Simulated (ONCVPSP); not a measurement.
## Logarithmic derivatives: protactinium, ONCV

```json
{
  "Element": "protactinium",
  "Generator": "ONCVPSP 4.0.1",
  "Type": "optimised norm-conserving Vanderbilt (ONCV)",
  "Functional": "PBE",
  "Relativity": "scalar-relativistic",
  "Frozen core": "[Xe] 4f14",
  "Valence charge": "23",
  "Reference configuration": "5d10 5f1.5 6s2 6p6 6d1.5 7s2",
  "Partial waves": "6s+7s: rc 2.70 bohr, ncon 4, nbas 7, qcut 5.5 1/bohr, 2 projectors; 6p: rc 2.60 bohr, ncon 5, nbas 8, qcut 6.7 1/bohr, 2 projectors, debl 2.4 Ha; 5d+6d: rc 1.50 bohr, ncon 5, nbas 10, qcut 8.5 1/bohr, 2 projectors; 5f: rc 1.25 bohr, ncon 4, nbas 8, qcut 8.3 1/bohr, local",
  "Local potential": "the f channel",
  "Core correction": "Teter function, fcfact 5, rcfact 1.35"
}
```

The phase is arctan(r·R′/R) of the radial function R(r), unwrapped; energies in Ha, scanned from -5 to 5 Ha. A pole is an energy at which the radial function vanishes at the test radius. The pseudo phase is shifted by a multiple of π to meet the all-electron one at the reference energy, and phase errors are pseudo minus all-electron; the curves can meet again beyond the range given. Levels narrower than the energy grid can be missing from the lists of poles. Where the grid stepped over a known ghost or core level, its pole and its step of π were put in at the level’s energy.

```csv
channel,radius (bohr),reference energy (Ha),"poles, all-electron","poles, pseudo",unbroken range about the reference energy with phases within 0.05 rad,phase error 1 Ha above the reference energy (rad)
s,2.74,-0.16,"-1.65, 1.98","-1.65, -0.52, 1.98",-0.5 to 3.7,+0.001
p,2.64,-0.86,"-0.55, 3.47","-0.55, 3.48",the whole range,-0.000
d,1.52,-0.10,-3.03,-3.03,the whole range,+0.000
f,1.27,-0.14,3.11,3.36,the whole range,+0.004
```

Note: ghosts flagged at negative energy: s at -14.0 eV; GHOST(+) flagged for p at 44.9 eV. A true bound ghost makes a file unfit for plane-wave use.

Phases in the d channel:

```
E (Ha)  all-electron  pseudo
 -4.96         1.065   1.065
 -4.48         0.795   0.795
 -4.00        -0.322  -0.322
 -3.52        -1.320  -1.320
 -3.04        -1.569  -1.569
 -2.56        -1.680  -1.680
 -2.08        -1.754  -1.754
 -1.60        -1.819  -1.819
 -1.12        -1.887  -1.887
 -0.64        -1.968  -1.968
 -0.16        -2.080  -2.080
  0.32        -2.249  -2.249
  0.80        -2.534  -2.534
  1.28        -3.007  -3.007
  1.76        -3.568  -3.569
  2.24        -3.971  -3.972
  2.72        -4.205  -4.206
  3.20        -4.345  -4.346
  3.68        -4.436  -4.437
  4.16        -4.500  -4.502
  4.64        -4.547  -4.549
```

Time and hardware: the ONCVPSP run behind this needed 6.2 s of wall time on one thread (processor not recorded).
